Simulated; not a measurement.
Born–Oppenheimer molecular dynamics of CH$_{7}$ClNOSi (12 atoms, charge 0, multiplicity 2). It starts at the highest image of a converged band, a first-order saddle point between two minima.

Level of theory: UKS PBE-D4/6-31G* in the program.

| Item | Value |
| --- | --- |
| ensemble | NVE (velocity Verlet) |
| time step | 0.5 fs |
| steps asked | 200 |
| starting velocities drawn for | 300 K |
| seed | 3361 |

First frame:

```xyz
12
Properties=species:S:1:pos:R:3
Si 0.154 -0.003 -0.045
H 0.194 0.030 1.467
N 1.705 0.281 -0.716
H 2.526 -0.233 -0.398
H 1.832 0.664 -1.651
H -0.784 1.005 -0.633
O -0.414 -1.578 -0.356
C -1.446 -2.122 0.425
H -1.209 -2.007 1.533
H -2.415 -1.609 0.269
H -1.532 -3.199 0.210
Cl -0.671 -1.185 3.402
```

**Question.** What does the run give?

**Answer.** The run went to its last step.

```json
{
  "steps done": "200",
  "time covered": "100 fs",
  "mean temperature over the second half": "216 K",
  "spread of the potential energy over the second half": "4.0 meV per atom",
  "mean potential energy of the second half above the start": "9.1 meV per atom"
}
```

The conserved energy stayed within 0.15 meV per atom of its start (net change 0.038 meV per atom), so the integration is sound. A run of 0.1 ps of so small a system gives no equilibrium averages.

**Question.** What happens to the structure?

**Answer.** Between its relaxed ends the band would form H2–Cl12. These pairs go: H2–Cl12 2.44 → 3.54 Å. In the last frame they stand as before the step (other bonds may differ from the relaxed reactants and products). It ends as CH7NOSi + Cl. Pairs count as bonded within 1.25 times the sum of covalent radii (0.12 Å more for H–H). Another seed would give other details.

**Question.** How do temperature and energy run in time?

**Answer.** 
```tsv
time (fs)	T (K)	potential energy less start (eV)	conserved less start (meV/atom)
0	300	0.000	0.00
3	174	0.164	0.13
6	157	0.186	0.08
9	168	0.172	0.08
12	162	0.180	0.09
15	179	0.157	0.09
18	171	0.168	0.06
21	145	0.202	0.12
24	206	0.122	0.03
27	118	0.236	0.11
30	152	0.193	0.11
33	240	0.078	0.01
36	153	0.191	0.13
39	187	0.146	0.05
42	164	0.176	0.10
45	222	0.102	0.08
48	228	0.093	0.05
51	130	0.222	0.14
54	238	0.081	0.05
57	238	0.081	0.08
60	213	0.113	0.09
63	226	0.097	0.06
66	196	0.136	0.13
69	274	0.034	0.02
72	186	0.149	0.12
75	196	0.136	0.11
78	282	0.023	0.02
81	181	0.156	0.14
84	207	0.121	0.05
87	194	0.138	0.10
90	239	0.080	0.09
93	277	0.031	0.03
96	162	0.180	0.14
99	230	0.091	0.05
```

The run took 6.6 min on 4 threads of Arm Neoverse V1, with other jobs on the host, peak memory 0.2 GiB.
